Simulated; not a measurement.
The numbers below are computed, except where a source is named.
All-electron atom: the lawrencium ion Lr2+ in [Rn] 5f14 7s1.

Code: a radial shooting solver on a logarithmic mesh with Libxc functionals. Model: Dirac Kohn-Sham, PBE, spin-unpolarised, spherical densities, finite nucleus; Fermi nuclear charge, rms radius 5.95 fm (estimated from 0.836 A^(1/3) + 0.57 fm).

Energy parts (eV):
| part | energy |
|---|---|
| total | -1026570.64 |
| kinetic | 1351033.51 |
| electron-nucleus | -2736135.53 |
| Hartree | 374694.55 |
| exchange-correlation | -16163.18 |

Orbitals (lengths in bohr, moments of r in powers of bohr; r(max) is where P^2 peaks; r(90%) holds 90 % of the orbital's charge):
\begin{tabular}{lrrrrrr}
orbital & occ. & eigenvalue (eV) & r(90%) & <r^2> & <1/r> & r(max) \\ \hline
1s1/2 & 2 & -153267.6 & 0.0215 & 0.0001871 & 152.6 & 0.006496 \\
2s1/2 & 2 & -29954.53 & 0.0753 & 0.002700 & 39.72 & 0.04045 \\
2p1/2 & 2 & -29057.03 & 0.0643 & 0.001800 & 39.87 & 0.02771 \\
2p3/2 & 4 & -22226.95 & 0.0801 & 0.002952 & 26.01 & 0.03820 \\
3s1/2 & 2 & -7834.010 & 0.183 & 0.01760 & 14.21 & 0.1151 \\
3p1/2 & 2 & -7409.564 & 0.175 & 0.01557 & 14.16 & 0.1056 \\
3p3/2 & 4 & -5790.163 & 0.204 & 0.02157 & 10.47 & 0.1261 \\
3d3/2 & 4 & -5123.687 & 0.181 & 0.01594 & 10.38 & 0.09607 \\
3d5/2 & 6 & -4820.163 & 0.189 & 0.01750 & 9.735 & 0.1013 \\
4s1/2 & 2 & -2132.521 & 0.381 & 0.07984 & 6.091 & 0.2550 \\
4p1/2 & 2 & -1931.841 & 0.380 & 0.07835 & 5.992 & 0.2498 \\
4p3/2 & 4 & -1486.452 & 0.435 & 0.1035 & 4.732 & 0.2882 \\
4d3/2 & 4 & -1170.906 & 0.435 & 0.1000 & 4.562 & 0.2746 \\
4d5/2 & 6 & -1093.297 & 0.451 & 0.1075 & 4.334 & 0.2850 \\
4f5/2 & 6 & -677.5352 & 0.440 & 0.09570 & 4.103 & 0.2364 \\
4f7/2 & 8 & -655.6005 & 0.447 & 0.09912 & 4.018 & 0.2409 \\
5s1/2 & 2 & -510.8057 & 0.756 & 0.3217 & 2.780 & 0.5157 \\
5p1/2 & 2 & -426.0487 & 0.781 & 0.3401 & 2.670 & 0.5244 \\
5p3/2 & 4 & -307.8002 & 0.899 & 0.4501 & 2.182 & 0.5998 \\
5d3/2 & 4 & -183.9916 & 0.996 & 0.5360 & 1.964 & 0.6308 \\
5d5/2 & 6 & -166.6876 & 1.04 & 0.5804 & 1.870 & 0.6540 \\
5f5/2 & 6 & -29.4051 & 1.54 & 1.147 & 1.369 & 0.7559 \\
5f7/2 & 8 & -26.7448 & 1.60 & 1.233 & 1.325 & 0.7724 \\
6s1/2 & 2 & -86.5852 & 1.67 & 1.545 & 1.155 & 1.074 \\
6p1/2 & 2 & -60.6834 & 1.87 & 1.899 & 1.031 & 1.157 \\
6p3/2 & 4 & -42.1152 & 2.28 & 2.787 & 0.8202 & 1.377 \\
7s1/2 & 1 & -18.2111 & 4.29 & 10.02 & 0.4207 & 2.673 \\
\end{tabular}

The highest occupied level is 7s1/2 at -18.211 eV. The density falls to 0.001 e/bohr^3 at r = 4.03 bohr.

The calculation behind this needed 0.26 s of wall time on one thread (processor not recorded).
